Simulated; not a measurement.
Correlation energies from several functionals, in hartree. Species: Rf2+ [Rn] 5f14 7s2; He [He]; Ag [Kr] 4d10 5s1; Lu3+ [Xe] 4f14. Method: non-relativistic Kohn-Sham, PBE, spin-polarised, spherical densities, point nucleus; computed with a radial shooting solver on a logarithmic mesh with Libxc functionals. Every spin shell is full or empty, so the densities are truly spherical. Functionals are evaluated on that one density, not self-consistently.

functional     Rf2+         He       Ag     Lu3+
PW92        -11.119   -0.11173  -4.4414  -7.1118
VWN5        -11.163   -0.11212  -4.4611  -7.1417
PZ          -11.135   -0.11155  -4.4389  -7.1156
Wigner      -5.5505  -0.095548  -2.4918  -3.7002
Chachiyo    -11.010   -0.10869  -4.3811  -7.0321
P86         -7.4936  -0.042972  -2.8016  -4.6448
PW91        -7.1599  -0.044958  -2.6706  -4.4393
AM05        -10.537  -0.097180  -4.1330  -6.6859
OP (B88)    -5.6234  -0.051122  -2.2945  -3.6441
revTPSS     -6.7379  -0.045420  -2.5046  -4.1632
SCAN        -6.7678  -0.037704  -2.4758  -4.1788
B95         -8.3982  -0.041619  -2.9952  -5.1370
Tao-Mo      -6.5757  -0.028575  -2.3864  -4.0325

Timing: 4 timed runs behind this needed 0.07 to 0.34 s of wall time each, on one thread (processor not recorded).
